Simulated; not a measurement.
Input:

Input:
```yaml
crystal:
  periodic: [false, false, false]
  atoms:
    - {symbol: S, position_ang: [-0.79407653, -0.02069915, 0.61353267]}
    - {symbol: S, position_ang: [0.79407653, 0.02069915, -0.61353267]}
    - {symbol: H, position_ang: [-1.69423360, 0.00448942, -0.39988276]}
    - {symbol: H, position_ang: [1.69423360, -0.00448942, 0.39988276]}
basis:
  gaussian:
    orbitals: def2-TZVPD
hamiltonian:
  xc: {name: wB97X-V}
total_charge: 1
magnetization: {spin_polarized: true, initial_magnetization: 1}
output: {forces: true}
```

Q: Which total energy does the run end on?

A: -797.15731 Eh (wB97X-V/def2-TZVPD). The basis has 110 functions.
